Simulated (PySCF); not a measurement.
Isomers of C4H13FSi4, mass 192.008 u with the commonest isotopes. Method used: PBE0/pcSseg-1 in PySCF (dipole) on a GFN2-xTB geometry, gas phase. One conformer each, none proved a minimum here; rigid rotors.

**Question.** Order these by rotational constant C, smallest first.
A. `[CH3:1]/[CH:2]=[CH:3]/[Si@@H:4]1[CH2:5][SiH2:6][SiH2:7][Si@@H:8]1[F:9]` with C2–C3–Si4–C5 -140°, C3–Si4–C5–Si6 -77°, Si4–C5–Si6–Si7 -39°, C5–Si6–Si7–Si8 18°, Si6–Si7–Si8–F9 118°
B. `[F:1][CH2:2][Si:3]1([CH:4]2[CH2:5][CH2:6]2)[SiH2:7][SiH2:8][SiH2:9]1` with F1–C2–Si3–C4 69°, C2–Si3–C4–C5 115°
C. `[CH2:1]=[CH:2]/[C:3](=[CH:4]/[F:5])[SiH2:6][SiH2:7][SiH2:8][SiH3:9]` with C1–C2–C3–C4 -164°, C2–C3–Si6–Si7 -95°, C3–Si6–Si7–Si8 -61°, Si6–Si7–Si8–Si9 -62°
D. `[CH3:1]/[CH:2]=[CH:3]\[Si@@H:4]1[CH2:5][SiH2:6][SiH2:7][Si@@H:8]1[F:9]` with C2–C3–Si4–C5 178°, C3–Si4–C5–Si6 -80°, Si4–C5–Si6–Si7 -41°, C5–Si6–Si7–Si8 22°, Si6–Si7–Si8–F9 114°

**Answer.** C (401.2 MHz), A (435.0 MHz), D (474.6 MHz), B (531.2 MHz).

**Question.** Order these by radius of gyration √(Σ m r²/M), largest first.
A. `[CH2:1]=[CH:2]/[C:3](=[CH:4]/[F:5])[SiH2:6][SiH2:7][SiH2:8][SiH3:9]` with C1–C2–C3–C4 -164°, C2–C3–Si6–Si7 -95°, C3–Si6–Si7–Si8 -61°, Si6–Si7–Si8–Si9 -62°
B. `[CH2:1]=[CH:2][CH2:3][Si@@H:4]1[SiH2:5][Si@@H:6]([F:7])[Si@H:8]1[CH3:9]` with C1–C2–C3–Si4 100°, C2–C3–Si4–Si5 44°, C3–Si4–Si5–Si6 -106°, Si4–Si5–Si6–F7 -118°, Si5–Si6–Si8–C9 -108°, C3–Si4–Si8–Si6 107°
C. `[CH3:1]/[CH:2]=[CH:3]/[Si@@H:4]1[CH2:5][SiH2:6][SiH2:7][Si@@H:8]1[F:9]` with C2–C3–Si4–C5 -140°, C3–Si4–C5–Si6 -77°, Si4–C5–Si6–Si7 -39°, C5–Si6–Si7–Si8 18°, Si6–Si7–Si8–F9 118°
D. `[CH3:1]/[CH:2]=[CH:3]\[Si@@H:4]1[CH2:5][SiH2:6][SiH2:7][Si@@H:8]1[F:9]` with C2–C3–Si4–C5 178°, C3–Si4–C5–Si6 -80°, Si4–C5–Si6–Si7 -41°, C5–Si6–Si7–Si8 22°, Si6–Si7–Si8–F9 114°

**Answer.** A (2.673 Å), C (2.582 Å), D (2.452 Å), B (2.418 Å).

**Question.** Order these by rotational constant B, largest first.
A. `[CH2:1]=[CH:2]/[C:3](=[CH:4]/[F:5])[SiH2:6][SiH2:7][SiH2:8][SiH3:9]` with C1–C2–C3–C4 -164°, C2–C3–Si6–Si7 -95°, C3–Si6–Si7–Si8 -61°, Si6–Si7–Si8–Si9 -62°
B. `[F:1][CH2:2][Si:3]1([CH:4]2[CH2:5][CH2:6]2)[SiH2:7][SiH2:8][SiH2:9]1` with F1–C2–Si3–C4 69°, C2–Si3–C4–C5 115°
C. `[CH3:1]/[CH:2]=[CH:3]\[Si@@H:4]1[CH2:5][SiH2:6][SiH2:7][Si@@H:8]1[F:9]` with C2–C3–Si4–C5 178°, C3–Si4–C5–Si6 -80°, Si4–C5–Si6–Si7 -41°, C5–Si6–Si7–Si8 22°, Si6–Si7–Si8–F9 114°
D. `[CH3:1]/[CH:2]=[CH:3]/[Si@@H:4]1[CH2:5][SiH2:6][SiH2:7][Si@@H:8]1[F:9]` with C2–C3–Si4–C5 -140°, C3–Si4–C5–Si6 -77°, Si4–C5–Si6–Si7 -39°, C5–Si6–Si7–Si8 18°, Si6–Si7–Si8–F9 118°
E. `[CH2:1]=[CH:2][CH2:3][Si@@H:4]1[SiH2:5][Si@@H:6]([F:7])[Si@H:8]1[CH3:9]` with C1–C2–C3–Si4 100°, C2–C3–Si4–Si5 44°, C3–Si4–Si5–Si6 -106°, Si4–Si5–Si6–F7 -118°, Si5–Si6–Si8–C9 -108°, C3–Si4–Si8–Si6 107°

**Answer.** B (642.6 MHz), C (627.2 MHz), E (613.5 MHz), D (547.4 MHz), A (469.4 MHz).

```csv
SMILES,point group,Ia (u·Å²),Ib (u·Å²),Ic (u·Å²),κ,μa (D),μb (D),μc (D)
C/C=C\[Si@@H]1C[SiH2][SiH2][Si@@H]1F,C1,437.62,805.71,1064.77,-0.55,0.11,1.02,0.66
C/C=C/[Si@@H]1C[SiH2][SiH2][Si@@H]1F,C1,475.52,923.27,1161.78,-0.64,0.61,1.37,0.79
FC[Si]1(C2CC2)[SiH2][SiH2][SiH2]1,C1,554.11,786.42,951.48,-0.41,0.18,1.31,0.76
C=CC[Si@@H]1[SiH2][Si@@H](F)[Si@H]1C,C1,483.32,823.72,938.27,-0.70,1.80,0.79,0.19
C=C/C(=C/F)[SiH2][SiH2][SiH2][SiH3],C1,407.41,1076.63,1259.73,-0.84,1.13,0.14,0.84
```

Cost: 5 timed runs behind this (PBE0/pcSseg-1 NMR shielding; inputs of 22 atoms) took 79 s to 2.4 min of wall time each (median 1.9 min), on one thread of Arm Neoverse N1 or Arm Neoverse V2. The hosts were shared, so the times are rough.
